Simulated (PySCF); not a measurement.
Work out the structure from these simulated measurements.

Formula: C2H2BF2O; charge +1.

- NMR, other nuclei: isotropic shieldings of nuclei other than C and H, by class: 75 (1 B), -31 (1 O), 195 (2 F) ppm [GIAO PBE/pcSseg-2]
- Valence photoelectron: vertical ionisation energy: 19.54 eV [ΔSCF PBE0/def2-SVPD]
- Triplet: lowest triplet excitation (Tamm–Dancoff): 6.78 eV [TDA PBE0/def2-SVPD]
- 13C NMR: chemical shifts (computed TMS as zero) by class: 157.7 (1 C), -0.4 (1 C) ppm [GIAO PBE/pcSseg-2]
- Rotational structure: rotational constants A, B, C: 8.639, 2.103, 1.710 GHz [PBE0-D3(BJ)/def2-SVP]
- 1H NMR: chemical shifts (computed TMS as zero) by class: 3.94 (2 H) ppm [GIAO PBE/pcSseg-2]
- UV, first state: lowest singlet excitation: 7.14 eV (174 nm, f = 0.000) [TDDFT PBE0/def2-SVPD]

The electronic properties come from PySCF, for the isolated species, density fitting. Levels stand in brackets. Isolated species at its PBE0-D3(BJ)/def2-SVP geometry (one conformer only). NMR values are class means; diastereotopic atoms form classes of their own.

Question: Give a SMILES that accounts for the data.

Answer: Numbering: `[O+:1]#[C:2][CH2:3][B:4]([F:5])[F:6]`. 2 carbons fall into 2 classes; from least to most shielded: triply bonded carbon [C2] (157.7 ppm), sp3 carbon bound to boron [C3] (-0.4 ppm). All hydrogens form one class (3.94 ppm): methylene hydrogen. The other shieldings belong to: 75 ppm, three-coordinate boron [B4]; -31 ppm, oxygen bonded to C [O1]; 195 ppm, boron-bound fluorine [F5/F6]. S1 is mainly HOMO→LUMO (weight 0.97); the largest Löwdin shares of the orbital it empties are 0.26 on the sp3 carbon bound to boron, 0.23 on a boron-bound fluorine, 0.20 on a boron-bound fluorine and 0.14 on the three-coordinate boron, of the orbital it fills 0.44 on the triply bonded carbon, 0.34 on the oxygen bonded to C and 0.12 on the sp3 carbon bound to boron. The optimised geometry has point group Cs and is an asymmetric top. Structure: `FB(CC#[O+])F`. The assignments are read from this structure; whether some other isomer fits the data as well wasn't checked.

Shape of the structure used: `[O+:1]#[C:2][CH2:3][B:4]([F:5])[F:6]`: C2–C3–B4–F5 1°.

Wall time of the runs with 8 atoms in the input: PBE0-D3(BJ)/def2-SVP geometry optimisation, 16 s; PBE/pcSseg-2 NMR shielding, 29 s; TDDFT PBE0/def2-SVPD, 52 s. They ran on one thread (processor not recorded). This isn't a like-for-like benchmark.
